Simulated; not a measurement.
The structure below was handed to an optimiser as a first guess. Se2H2, start arrangement: one intended bridge.

```xyz
4

Se    -0.0873     0.0000    -1.8284
Se    -0.0873     0.0000     0.5716
H     -0.8423     0.0000     1.8853
H      1.0170     0.0000    -0.6284
```
Charge 0, spin multiplicity 1.

Calculation: PBE/def2-TZVP, restricted.

After 9 energy evaluations the energy has fallen by 2.78 eV and the atoms rearrange to a network that is a trans-bent chain H–Se–Se–H. Against the start: No longer counted as bonds: Se2–H4 (1.63 → 2.84 Å). The end point (C2h): first-order saddle, 306i cm⁻¹. The lowest imaginary mode moves mainly H4, H3. The symmetry of the start probably held the run here.
Followed downhill from there, the structure relaxes by a further 0.224 eV and now the bonds are those of the previous point: a twisted (dihedral 90°) chain H–Se–Se–H (now against before: Se–Se 2.35 against 2.40 Å; H–Se–Se–H torsions 90° against 180°). The end point (C2): minimum.

Final geometry:
```xyz
4

Se    -0.0072     0.4233    -1.1754
Se     0.0073     0.4233     1.1754
H     -1.0381    -0.6208     1.3516
H      1.0382    -0.6207    -1.3516
```

Bonds are judged by distance (1.2 times the sum of covalent radii, 1.32 for bridging hydrogen, 1.5 where pieces are held stiffly; atoms across a flat four-ring of two O, N, S or halogen bridges, and doubly bridged s-block atoms, are not joined).
